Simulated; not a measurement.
Ionisation ladder of aluminium, from Al to Al3+. Each ion is in the ground configuration listed by NIST, and IE = E(next ion) - E(this ion). Calculated with a radial shooting solver on a logarithmic mesh with Libxc functionals: Dirac Kohn-Sham, BLYP, spin-unpolarised, spherical densities, point nucleus; open shells fill j = l - 1/2 first.

species	configuration	E (hartree)	IE, Delta-SCF (eV)	<r> HOMO (bohr)	IE, NIST (eV)	kind	error (eV)
Al	[Ne] 3s2 3p1	-242.83624	5.638	3.49	5.986	exp.	-0.348
Al+	[Ne] 3s2	-242.62904	19.215	2.37	18.829	exp.	+0.387
Al2+	[Ne] 3s1	-241.92290	28.706	2.20	28.448	exp.	+0.258
Al3+	[Ne]	-240.86798	121.03	0.598	119.99	exp.	+1.0

Reference values: NIST Atomic Spectra Database (exp. = measured, semi-emp. = semi-empirical, theory = theoretical value adopted there). The ionisation energy per charge of the ion left behind rises most, in proportion, at Al3+ ([Ne]), from 9.569 to 30.257 eV. Against the entries that are not theoretical the mean signed error is -0.5 % and the largest -5.8 %. Spin polarisation and multiplet splitting are left out, so open shells lie too high by an amount that depends on their filling.

Beside tabulated values, note that spin-unpolarised runs miss the spin-polarisation part of the exchange energy of open shells.

Cost: 5 timed runs behind this took 0.04 to 3.2 s of wall time each (median 0.05 s), on one thread (processor not recorded).
